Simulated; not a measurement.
`O=C=C=C[SiH3]` + `O[SiH2]N[SiH3]` → `[SiH3]N[SiH2]O[SiH3]` + `C=C=C=O`  (ligand exchange at the Si–C bond)

Program: an electronic-structure code. Geometries: PBE0-D4/def2-TZVP. ΔE: electronic, gas phase. CCSD(T)/CBS adds triple-zeta CCSD(T) − MP2 to the extrapolated MP2 energy (def2 sets, frozen cores). DFT in def2-TZVPP. One conformer a species, not always the lowest.

`O=C=C=C[SiH3]`:

```xyz
9

O     1.464   -2.264   -2.006
C     1.285   -1.362   -1.291
C     1.301   -0.328   -0.517
C     0.691    0.546    0.267
Si   -1.153    0.516    0.627
H     1.293    1.331    0.733
H    -1.753    1.812    0.210
H    -1.769   -0.609   -0.115
H    -1.361    0.357    2.091
```

`O[SiH2]N[SiH3]`:

```xyz
11

O    -0.612    1.458    1.631
Si    0.698    0.776    0.906
N     0.376    0.084   -0.636
Si   -0.553   -1.332   -0.982
H    -1.054    2.174    1.172
H     1.109   -0.268    1.868
H     1.766    1.786    0.675
H     0.750    0.589   -1.427
H    -1.839   -1.018   -1.665
H    -0.842   -1.984    0.320
H     0.201   -2.265   -1.861
```

`[SiH3]N[SiH2]O[SiH3]`:

```xyz
14

Si   -0.498   -0.831   -1.978
N     0.081   -1.401   -0.451
Si   -0.426   -0.891    1.107
O     0.341    0.455    1.634
Si    0.805    1.955    1.177
H    -1.538    0.187   -1.685
H    -1.090   -1.924   -2.795
H     0.591   -0.210   -2.780
H     0.877   -2.022   -0.475
H    -1.878   -0.599    1.038
H    -0.113   -1.962    2.081
H     1.909    2.396    2.064
H    -0.334    2.902    1.295
H     1.276    1.944   -0.234
```

`C=C=C=O`:

```xyz
6

C     0.759   -0.031    0.739
C    -0.212   -0.327   -0.100
C    -1.053    0.018   -1.017
O    -1.864    0.152   -1.839
H     1.177    0.972    0.823
H     1.193   -0.784    1.395
```

| level | ΔE (eV) |
| --- | --- |
| r2SCAN | -1.05 |
| MP2/def2-TZVPP | -1.09 |
| CCSD(T)/def2-TZVPP | -1.09 |
| CCSD/CBS(def2) | -1.13 |

Q: What does CCSD(T)/CBS give? (Estimate.)

A: The calculation gave: -1.09 eV. The listed levels differ from it by 0.04, 0.00, 0.00, -0.04 eV.

Largest T1 diagnostic among the species: 0.018.

In def2-TZVPP, CCSD(T) changes the Hartree–Fock value by +0.20 eV (the triples alone add +0.03 eV) and MP2 changes it by +0.20 eV. From PBE to PBE0 (25 % exact exchange), in def2-TZVPP and without D4, ΔE moves by −0.08 eV. The D4 term adds −0.04 eV with B3LYP and −0.03 eV with PBE0; it sums over pairs of atoms, weighted by their polarisabilities, and B3LYP, whose exchange is more repulsive, gets the larger term.

B3LYP here is the variant with VWN-RPA as its local correlation; programs differ in this.

CCSD(T)/CBS has its own doubt, a few kJ/mol and more with outer-core shells, so smaller differences from it don't rank the levels.

Wall-clock times of runs on species here (6 to 14 atoms): PBE0-D4/def2-TZVPP single point (4 runs), 1.2 to 5.5 s each on 2 to 4 threads, plus one NVIDIA H100 GPU for one of the runs; PBE0-D4/def2-TZVP relaxation (4 runs), 12 s to 4 min each on 2 to 4 threads, plus one NVIDIA H100 GPU for one of the runs; CCSD(T)/def2-TZVPP single point (4 runs), 13 s to 1.9 min each on 2 to 4 threads, plus one NVIDIA H100 GPU for one of the runs; PBE0-D4/def2-TZVP vibrational analysis (2 runs), 38 s to 2.6 min each on 2 threads. They ran on various AMD EPYC and Arm Neoverse processors. The hosts and some GPUs were shared, so the times are rough. The program was a development build.
